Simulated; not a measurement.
A geometry optimisation was started from the structure below. Hf2O4, start arrangement: zigzag chain, atoms in the order O-O-Hf-O-O-Hf.

```xyz
6

O     -0.5068     0.0000    -4.4094
O      0.5068     0.0000    -2.6457
Hf    -0.5068     0.0000    -0.8819
O      0.5068     0.0000     0.8819
O     -0.5068     0.0000     2.6457
Hf     0.5068     0.0000     4.4094
```
Charge 0, spin multiplicity 1.

### Question
What does the optimisation end at, by PBE0-D3(BJ)/def2-TZVP with def2 ECPs, restricted?

### Answer
After 28 energy evaluations the energy has fallen by 296.1 kcal/mol and the atoms rearrange to a network that is planar, 7 bonds (1 Hf with 2 neighbours, 1 Hf with 4 neighbours, 4 O with 2 neighbours). Against the start: Newly counted as bonds: O1–O2 (2.03 → 1.49 Å), O1–Hf3 (3.53 → 1.95 Å), Hf3–O5 (3.53 → 2.06 Å), O4–Hf6 (3.53 → 1.87 Å). The end point (Cs): saddle of order 2, 151i, 66i cm⁻¹. The lowest imaginary mode moves mainly O2, O1, O5. The symmetry of the start probably held the run here.
Pushed off the saddle, the structure relaxes by a further 14.9 kcal/mol and now the bonds are those of the previous point: three-dimensional, 7 bonds (1 Hf with 2 neighbours, 1 Hf with 4 neighbours, 4 O with 2 neighbours) (now against before: Hf–O 1.90/1.95/2.01 against 1.87/1.88/1.95/1.96/2.05/2.06 Å; sorted bond angles differing by up to 43°). The end point (C2v): minimum.

Final geometry:
```xyz
6

O     -0.6362     0.6038    -2.1446
O     -0.0497    -0.7572    -2.2017
Hf    -0.0628    -0.0303    -0.3946
O      1.3483     0.5251     0.9219
O     -0.9942    -0.5013     1.3217
Hf     0.3945     0.0512     2.4973
```

Another start of this set ends 76.1 kcal/mol lower at this level (three-dimensional, 6 bonds (2 Hf with 3 neighbours, 2 O with 1 neighbour, 2 O with 2 neighbours); C2v). Spin–orbit coupling is left out, which matters for heavy atoms. The multiplicity was held at 1; other spin states were not compared, and one may lie lower. Bonds are judged by distance (1.2 times the sum of covalent radii, 1.32 for bridging hydrogen, 1.5 where pieces are held stiffly; atoms across a flat four-ring of two O, N, S or halogen bridges, and doubly bridged s-block atoms, are not joined).
